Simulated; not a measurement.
Input:

Input:
```yaml
crystal:
  periodic: [false, false, false]
  atoms:
    - {symbol: C, position_ang: [-2.21653888, -0.07656247, -0.05631835]}
    - {symbol: C, position_ang: [-0.73395441, -0.15614238, 0.10388420]}
    - {symbol: C, position_ang: [-0.00797173, -0.97803240, 0.91582098]}
    - {symbol: C, position_ang: [1.41478801, -0.79456615, 0.82612956]}
    - {symbol: C, position_ang: [1.68639938, 0.17654419, -0.06797626]}
    - {symbol: S, position_ang: [0.33071720, 0.88891058, -0.81368150]}
    - {symbol: H, position_ang: [-2.60284328, 0.91101247, 0.20531910]}
    - {symbol: H, position_ang: [-2.69087305, -0.80689452, 0.60050035]}
    - {symbol: H, position_ang: [-2.52857337, -0.29345511, -1.08032108]}
    - {symbol: H, position_ang: [-0.46832377, -1.70586370, 1.57110457]}
    - {symbol: H, position_ang: [2.14280402, -1.35481308, 1.39306031]}
basis:
  gaussian:
    orbitals: def2-TZVPD
hamiltonian:
  xc: {name: r2SCANh}
magnetization: {spin_polarized: true, initial_magnetization: 1}
output: {forces: true}
```

Problem. Predict the final energy.

Solution. -591.56779 Eh (r2SCANh/def2-TZVPD). The basis has 276 functions.

It need not be the lowest isomer of its formula.
